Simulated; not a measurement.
The numbers below are computed, except where a source is named.
Species: the fluorine ion F3+. Configuration: [He] 2s2 2p2 (the NIST ground configuration). Code: a radial shooting solver on a logarithmic mesh with Libxc functionals. Model: scalar-relativistic Kohn-Sham, PBE, spin-unpolarised, spherical densities, finite nucleus; Fermi nuclear charge, rms radius 2.8976 fm.

Unscreened Slater integrals over Kohn-Sham orbitals (cm^-1).

\begin{tabular}{lr}
integral & value \\ \hline
F0(2p,2p) & 242520 \\
F2(2p,2p) & 112890 \\
F0(2p,2s) & 232950 \\
G1(2p,2s) & 140490 \\
F0(2p,1s) & 338430 \\
G1(2p,1s) & 44756 \\
F0(2s,2s) & 226710 \\
F0(2s,1s) & 319070 \\
G0(2s,1s) & 26174 \\
F0(1s,1s) & 1174600 \\
\end{tabular}

Derived for the open shells (J is the average intra-shell exchange parameter used in DFT+U). 2p: J = F2/5 = 22580 cm^-1; in LS coupling 1D lies 6 F2/25 = 27090 cm^-1 above 3P.

Cost: the run behind this took 0.03 s on one thread (processor not recorded).
